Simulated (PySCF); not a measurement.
ZnF₂, SMILES [F][Zn][F]. Heavy atoms are numbered as in [Zn:1]([F:2])[F:3].

Geometry optimised at B3LYP-D3(BJ)/def2-TZVP. The isomer is the one that the SMILES or the coordinates give; other isomers of the formula were not compared.

All values below come from PBE/def2-TZVPD in PySCF.

Atomic charges (e), one atom of each kind:

```json
[
 {"atom": "Zn1", "IAO": "1.50", "meta-Löwdin": "[?]"},
 {"atom": "F2", "IAO": "-0.75", "meta-Löwdin": "[?]"}
]
```

Problem. What belongs in the gaps? (An estimate is asked for; the answer gives what the named calculation found.)

Solution. 
- Zn1, meta-Löwdin: 1.44
- F2, meta-Löwdin: -0.72
